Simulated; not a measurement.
The gradient vanishes at this geometry of Ge2H3Si.

```xyz
6

Ge    -0.8499    -0.2672     0.0481
Ge     0.5940     2.0910    -0.1273
Si     1.3790    -0.0213     0.4105
H     -1.5321    -0.9917    -1.1277
H     -1.8964     0.1484     1.0911
H      2.3054    -0.9591    -0.2946
```
Charge 0, spin multiplicity 2.

Q: A frequency calculation with PBE0/def2-TZVP, unrestricted as run follows. What does it show?

A: Minimum. Vibrational wavenumbers (cm⁻¹): 109, 193, 336, 346, 374, 423, 447, 609, 846, 2116, 2151, 2167. Another start of this set ends 26.48 kJ/mol lower at this level (bonds 1 Ge–Ge, 1 Ge–H, 2 Ge–Si, 2 H–Si; C1). At this point <S²> = 0.76.
